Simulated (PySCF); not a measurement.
Ligand exchange on a metal centre used in film growth or etching (Mo NH2-CH3). All species are isolated molecules in the gas phase. One relaxed conformer stands for each flexible species; it need not be the lowest.

The LUMO from two functionals at the same geometries (BP86-D3(BJ)/def2-SVP), both in PySCF: PBE-D3(BJ)/def2-TZVP and B3LYP-D3(BJ)/def2-TZVP. B3LYP has the VWN-RPA correlation part, as in Gaussian. 

| species | PBE-D3(BJ)/def2-TZVP (eV) | B3LYP-D3(BJ)/def2-TZVP (eV) |
|---|---|---|
| 0 of 6 NH2 replaced by CH3 ([Mo(NH2)6]) | -2.45 | -2.06 |
| 1 of 6 NH2 replaced by CH3 | -2.46 | -1.98 |
| 2 of 6 NH2 replaced by CH3 ([Mo(NH2)4(CH3)2]) | -2.72 | -2.19 |
| 3 of 6 NH2 replaced by CH3 | -3.18 | -2.57 |
| 4 of 6 NH2 replaced by CH3 ([Mo(NH2)2(CH3)4]) | -3.36 | -2.73 |
| 6 of 6 NH2 replaced by CH3 ([Mo(CH3)6]) | -3.04 | -2.37 |

Over these rows, drawn at random from the members with no instability flagged (it was tested for open shells, ions and some series alone), PBE minus B3LYP-D3(BJ): mean -0.55 eV, from -0.67 eV to -0.39 eV.
